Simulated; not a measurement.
Consider the substitution at a C–C bond: `C[C@H]1[O][Ge@@H]1[F]` + `CB(N)O` → `COB(C)N` + `[F][GeH]1[CH2][O]1`.

Computed with an electronic-structure code on PBE0-D4/def2-TZVP structures; ΔE is electronic, products minus reactants. CCSD(T)/CBS is the MP2 limit (def2-TZVPP, def2-QZVPP) plus CCSD(T) − MP2 in def2-TZVPP, frozen cores. This one scheme is used for every species. Functionals use def2-TZVPP. B3LYP here is the variant with VWN-RPA as its local correlation; programs differ in this. For Ge outer-core shells are correlated without core-valence functions, which leaves a few kJ/mol of doubt a bond. Scalar relativity is left out up to krypton. Each species was taken in one conformer, which may not be the lowest.

CCSD(T)/CBS gives +0.79 eV.

(1) Another level gave +0.72 eV. Which?
A. B3LYP-D4/def2-TZVPP
B. HF/def2-TZVPP
C. MP2/def2-TZVPP
D. PBE0/def2-TZVPP

Largest T1 diagnostic among the species: 0.014.

## Answers

(1) A. B3LYP-D4 0.72, PBE0 0.78, HF/def2-TZVPP 0.65, MP2/def2-TZVPP 0.82 eV.

In def2-TZVPP, CCSD(T) changes the Hartree–Fock value by +0.10 eV (the triples alone add +0.01 eV) and MP2 changes it by +0.16 eV.

CCSD(T)/CBS has its own doubt, a few kJ/mol and more with outer-core shells, so smaller differences from it don't rank the levels.

Wall times of runs on species here (7 to 13 atoms): PBE0-D4/def2-TZVPP single point (4 runs), 2.5 to 12 s each on 2 to 4 threads; PBE0-D4/def2-TZVP vibrational analysis (2 runs), 1.8 to 2.7 min each on 2 threads. They ran on AMD EPYC 7R13 or Arm Neoverse V1 (where recorded). Some hosts were shared with other jobs. The program was a development build.
